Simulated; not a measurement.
Task: The table gives one normalised radial function P(r) = r R(r) of Rn2+ in [Hg] 6p4 (r in bohr). Calculated with a radial shooting solver on a logarithmic mesh with Libxc functionals: scalar-relativistic Kohn-Sham, r2SCAN, spin-unpolarised, spherical densities, finite nucleus; meta-GGA in the generalised Kohn-Sham scheme; Fermi nuclear charge, rms radius 5.6915 fm.

r,P
0.0006823,0.0871
0.0007879,0.0964
0.0009173,0.1071
0.001068,0.1187
0.001233,0.1306
0.001436,0.1439
0.001671,0.1579
0.00193,0.1718
0.002247,0.1867
0.002616,0.2017
0.003021,0.2155
0.003517,0.2291
0.004095,0.2407
0.004729,0.2491
0.005505,0.2541
0.006409,0.2535
0.007401,0.2463
0.008616,0.2301
0.01003,0.2031
0.01158,0.1662
0.01349,0.1143
0.0157,0.0487
0.01813,-0.0249
0.02111,-0.1114
0.02457,-0.2013
0.02838,-0.2814
0.03304,-0.3490
0.03846,-0.3852
0.04442,-0.3771
0.05171,-0.3126
0.0602,-0.1861
0.06952,-0.0161
0.08094,0.1931
0.09422,0.3916
0.1088,0.5207
0.1267,0.5427
0.1475,0.4128
0.1703,0.1536
0.1983,-0.2091
0.2308,-0.5598
0.2666,-0.7660
0.3103,-0.7516
0.3613,-0.4668
0.4172,-0.0009
0.4857,0.5676
0.5655,1.0571
0.6531,1.3304
0.7603,1.3695
0.8851,1.1888
1.022,0.9032
1.19,0.5852
1.385,0.3260
1.6,0.1619
1.863,0.0658
2.168,0.0224
2.504,0.0067
2.915,0.0015
3.394,0.0003
3.919,0.0000
4.563,0.0000
5.312,0.0000
6.134,0.0000
7.141,0.0000

Which n and l does it have? It may be an empty orbital.

Result: n = 5, l = 0: the number of nodes gives n - l - 1 = 4, the rise at small r (about r^(l+1), flatter next to the nucleus through relativity) gives l, and the extent must fit the shell. The curve is that of 5s. 5s: eigenvalue -225.09 eV, 4 radial nodes at r = 0.0173, 0.0704, 0.182, 0.417 bohr, <r> = 0.771 bohr, 90 % of the charge inside 1.09 bohr.

Timing: the calculation behind this needed 0.19 s of wall time on one thread (processor not recorded).
